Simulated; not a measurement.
The numbers below are computed, except where a source is named.
Q: Isoelectronic series with 16 electrons, each ion in its NIST ground configuration. Code: a radial shooting solver on a logarithmic mesh with Libxc functionals. Model: scalar-relativistic Kohn-Sham, LDA (Slater exchange, Perdew-Wang correlation), spin-polarised, spherical densities, point nucleus; open shells are filled with parallel spins first (spin-orbit coupling, left out, can overturn this in heavy ions). Total energies (hartree) and orbital eigenvalues (eV):

ion    configuration  E (hartree)    3p down      3p up    3s down      3s up
Pu78+   [Ne] 3s2 3p4  -21607.3181  -10782.55  -10808.96  -11939.79  -11966.35
Am79+   [Ne] 3s2 3p4  -22155.0037  -11062.19  -11088.96  -12277.61  -12304.54
Cm80+   [Ne] 3s2 3p4  -22712.8154  -11345.97  -11373.10  -12622.54  -12649.84
Cf82+   [Ne] 3s2 3p4  -23859.8135  -11926.04  -11953.90  -13334.55  -13362.61
Es83+   [Ne] 3s2 3p4  -24449.5352  -12222.40  -12250.63  -13702.06  -13730.51
Fm84+   [Ne] 3s2 3p4  -25050.4566  -12523.01  -12551.61  -14077.55  -14106.38
Md85+   [Ne] 3s2 3p4  -25662.8890  -12827.90  -12856.88  -14461.26  -14490.48
No86+   [Ne] 3s2 3p4  -26287.1640  -13137.12  -13166.47  -14853.47  -14883.07
Lr87+   [Ne] 3s2 3p4  -26923.6357  -13450.68  -13480.41  -15254.45  -15284.44
Rf88+   [Ne] 3s2 3p4  -27572.6829  -13768.63  -13798.74  -15664.51  -15694.90
Db89+   [Ne] 3s2 3p4  -28234.7116  -14090.99  -14121.49  -16083.99  -16114.76
Sg90+   [Ne] 3s2 3p4  -28910.1580  -14417.80  -14448.69  -16513.22  -16544.38
Bh91+   [Ne] 3s2 3p4  -29599.4916  -14749.10  -14780.38  -16952.59  -16984.14
Hs92+   [Ne] 3s2 3p4  -30303.2194  -15084.92  -15116.60  -17402.51  -17434.45
Mt93+   [Ne] 3s2 3p4  -31021.8903  -15425.29  -15457.37  -17863.41  -17895.75
Ds94+   [Ne] 3s2 3p4  -31756.1000  -15770.25  -15802.73  -18335.79  -18368.51

Estimate the row of Bk81+ ([Ne] 3s2 3p4).

A: E (hartree) -23280.9987; 3p down -11633.91; 3p up -11661.40; 3s down -12974.78; 3s up -13002.47.

Run times: 17 timed runs behind this took 0.16 to 0.18 s of wall time each (median 0.17 s), on one thread (processor not recorded).
